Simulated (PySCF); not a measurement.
A survey of $^{15}$N NMR shifts

- geometry: PBE0-D3(BJ)/def2-SVP
- GIAO PBE0/pcSseg-1 shieldings
- run in PySCF 2.14.0 with density-fitted response routines
- non-relativistic, rapidly exchanging positions averaged, in vacuum, one computed conformer

Shieldings were converted by a linear fit to measured shifts: $^{15}$N (scatter 7.2 ppm rms vs CH3NO2, solution or neat liquid). A few per cent of atoms miss by over 2 rms, more outside the fitted compound classes.

Task: Give the $^{15}$N shifts of `N#CCCc1ccccc1`.

Result: 
| compound | environment | δ (ppm) |
| --- | --- | --- |
| N#CCCc1ccccc1 | nitrile nitrogen | -111.3 |

Task: Match the shifts 8.1, -23.4, -115.7 ppm to `N#CCC1=C[C@@H]2C=C[C@H]1C2`, `[H]/N=[CH]\[GeH2][AsH2]`, `C=NC1=C[C@H]2C=C[C@@H]1C=C2`.

Result: 8.1: [H]/N=[CH]\[GeH2][AsH2] (imine nitrogen); -23.4: C=NC1=C[C@H]2C=C[C@@H]1C=C2 (imine nitrogen); -115.7: N#CCC1=C[C@@H]2C=C[C@H]1C2 (nitrile nitrogen).

Relativistic effects, spin–orbit coupling among them, are left out; they matter for the fourth-row atoms present and their neighbours.

Cost: 4 timed runs behind this (PBE0/pcSseg-1 NMR shielding; inputs of 10 to 19 atoms) needed 14 to 69 s of wall time each, on one thread (processor not recorded).
